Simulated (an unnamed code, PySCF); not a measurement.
Species: C₂H₉BN (charge +1, singlet). It need not be the lowest isomer of its formula. 
Geometry from a B3LYP-D3(BJ)/def2-TZVP (unnamed code) optimisation:
SMILES: B([NH3+])(C)C
```xyz
13

B      0.0328    -0.1259    -0.0047
C      1.5423    -0.3902     0.0914
C     -1.1342    -1.1075    -0.1851
N     -0.3844     1.4055     0.0897
H      1.8909    -0.1342     1.1033
H      1.8086    -1.4298    -0.0898
H      2.1269     0.2458    -0.5833
H     -2.1388    -0.7207    -0.0089
H     -1.0987    -1.4681    -1.2246
H     -0.9843    -2.0067     0.4185
H     -0.9580     1.6764    -0.7147
H     -0.9745     1.5640     0.9124
H      0.4061     2.0507     0.1442
```
Charge +1, spin multiplicity 1.

Total electronic energies in hartree. Correlated levels leave the core frozen unless marked. No spin-orbit coupling. No relativistic terms. CBS marks a two-point X^-3 extrapolation of the correlation energy; Hartree-Fock from the larger set. [CCSD(T)-MP2]/basis is that difference in the basis named.

```
level                                                     program  energy (Eh)
-------------------------------------------------  --------------  -----------
PBE-D4/def2-TZVPD                                 unnamed + dftd4   -160.85755
B3LYP/def2-TZVPD                                          unnamed   -161.09925
PBE0/def2-TZVPD                                           unnamed   -160.88362
TPSSh-D3(BJ)/def2-TZVPD                             PySCF + dftd3   -161.11138
CAM-B3LYP-D4/def2-TZVPD                           unnamed + dftd4   -160.99683
SCS-MP2/cc-pVDZ                                           unnamed   -160.48779
CCSD/cc-pVDZ                                              unnamed   -160.54082
CCSD(T)/6-31G*                                            unnamed   -160.48552
RI-MP2/CBS(cc-pVTZ,cc-pVQZ)+[CCSD(T)-MP2]/cc-pVTZ         unnamed    -160.8130
```

Totals of different functionals don't rank their quality; only differences between species are comparable.
